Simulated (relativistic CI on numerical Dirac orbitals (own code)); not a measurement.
Energy levels of Es⁹⁷⁺

These numbers are calculated, not measured: Dirac-Coulomb-Breit CI, KLI orbitals optimised for each configuration, QED by a radiative potential, unscaled Slater integrals (own radial code, finite nucleus).

Configuration list: 1s², 1s2s, 1s2p, 1s3s, 1s3p, 1s3d, 1s4s, 1s4p, 1s4d, 1s4f, 1s5s, 1s5p, 1s5d, 1s5f, 1s5g, 1s6s, 1s6p, 1s6d, 2s². Levels of other configurations are missing.

| No. | Configuration | Term | J | E (10³ cm⁻¹) | % | Landé g |
| --- | --- | --- | --- | --- | --- | --- |
| 1 | 1s² | ¹S | 0 | 0 | 100 |  |
| 2 | 1s2s | ³S | 1 | 920101 | 100 | 1.746 |
| 3 | 1s2p | ³P° | 1 | 921259 | 67 | 1.078 |
| 4 | 1s2p | ³P° | 0 | 922517 | 100 |  |
| 5 | 1s2s | ¹S | 0 | 922656 | 100 |  |
| 6 | 1s2p | ³P° | 2 | 972091 | 100 | 1.346 |
| 7 | 1s2p | ¹P° | 1 | 972649 | 67 | 1.181 |
| 8 | 1s3s | ³S | 1 | 1106820 | 100 | 1.776 |
| 9 | 1s3p | ³P° | 1 | 1107095 | 67 | 1.108 |
| 10 | 1s3p | ³P° | 0 | 1107412 | 100 |  |
| 11 | 1s3s | ¹S | 0 | 1107492 | 100 |  |
| 12 | 1s3p | ³P° | 2 | 1122264 | 100 | 1.375 |
| 13 | 1s3d | ³D | 2 | 1122320 | 60 | 0.974 |
| 14 | 1s3d | ³D | 1 | 1122403 | 100 | 0.561 |
| 15 | 1s3p | ¹P° | 1 | 1122443 | 67 | 1.229 |
| 16 | 1s3d | ³D | 3 | 1125989 | 100 | 1.241 |
| 17 | 1s3d | ¹D | 2 | 1126039 | 60 | 1.101 |
| 18 | 1s4s | ³S | 1 | 1169679 | 100 | 1.786 |
| 19 | 1s4p | ³P° | 1 | 1169784 | 67 | 1.118 |
| 20 | 1s4p | ³P° | 0 | 1169908 | 100 |  |
| 21 | 1s4s | ¹S | 0 | 1169946 | 100 |  |
| 22 | 1s4p | ³P° | 2 | 1176085 | 100 | 1.386 |
| 23 | 1s4d | ³D | 2 | 1176110 | 60 | 0.984 |
| 24 | 1s4d | ³D | 1 | 1176146 | 100 | 0.579 |
| 25 | 1s4p | ¹P° | 1 | 1176162 | 67 | 1.246 |
| 26 | 1s4f | ³F° | 3 | 1177674 | 57 | 0.966 |
| 27 | 1s4d | ³D | 3 | 1177675 | 100 | 1.252 |
| 28 | 1s4f | ³F° | 2 | 1177689 | 100 | 0.715 |
| 29 | 1s4d | ¹D | 2 | 1177697 | 60 | 1.116 |
| 30 | 1s4f | ³F° | 4 | 1178409 | 100 | 1.185 |
| 31 | 1s4f | ¹F° | 3 | 1178420 | 57 | 1.069 |
| 32 | 1s5s | ³S | 1 | 1197799 | 100 | 1.790 |
| 33 | 1s5p | ³P° | 1 | 1197850 | 67 | 1.123 |
| 34 | 1s5p | ³P° | 0 | 1197910 | 100 |  |
| 35 | 1s5s | ¹S | 0 | 1197931 | 100 |  |
| 36 | 1s5p | ³P° | 2 | 1201027 | 100 | 1.390 |
| 37 | 1s5d | ³D | 2 | 1201040 | 60 | 0.989 |
| 38 | 1s5d | ³D | 1 | 1201058 | 100 | 0.587 |
| 39 | 1s5p | ¹P° | 1 | 1201066 | 67 | 1.254 |
| 40 | 1s5f | ³F° | 3 | 1201842 | 57 | 0.971 |
| 41 | 1s5d | ³D | 3 | 1201842 | 100 | 1.257 |
| 42 | 1s5f | ³F° | 2 | 1201849 | 100 | 0.722 |
| 43 | 1s5d | ¹D | 2 | 1201854 | 60 | 1.123 |
| 44 | 1s5g | ³G | 4 | 1202220 | 55 | 0.967 |
| 45 | 1s5f | ³F° | 4 | 1202220 | 100 | 1.190 |
| 46 | 1s5g | ³G | 3 | 1202224 | 100 | 0.789 |
| 47 | 1s5f | ¹F° | 3 | 1202226 | 57 | 1.075 |
| 48 | 1s5g | ³G | 5 | 1202442 | 100 | 1.150 |
| 49 | 1s5g | ¹G | 4 | 1202445 | 55 | 1.052 |
| 50 | 1s6s | ³S | 1 | 1212689 | 100 | 1.793 |
| 51 | 1s6p | ³P° | 1 | 1212717 | 67 | 1.125 |
| 52 | 1s6p | ³P° | 0 | 1212751 | 100 |  |
| 53 | 1s6s | ¹S | 0 | 1212764 | 100 |  |
| 54 | 1s6p | ³P° | 2 | 1214533 | 100 | 1.393 |
| 55 | 1s6d | ³D | 2 | 1214541 | 60 | 0.992 |
| 56 | 1s6d | ³D | 1 | 1214551 | 100 | 0.591 |
| 57 | 1s6p | ¹P° | 1 | 1214556 | 67 | 1.259 |
| 58 | 1s6d | ³D | 3 | 1215004 | 100 | 1.260 |
| 59 | 1s6d | ¹D | 2 | 1215011 | 60 | 1.126 |

Energies count from the lowest computed level; ° marks odd parity.

The mean weight of the leading LS term, summed over parents, in these 59 levels is 85 %, and that of the leading jj configuration (from the same eigenvectors) 100 %, so jj coupling describes them better and the LS labels are nominal.

At this charge energies of transitions that change n are usually good to better than 1 %, and those within a shell (Δn = 0) to a few per cent.

LS names give the leading component of a level, which can be under half, so a name can repeat, a term be missing and a line seem to break the LS rules.

A run of the calculation behind this took 2.2 s of wall time on one thread (processor not recorded).
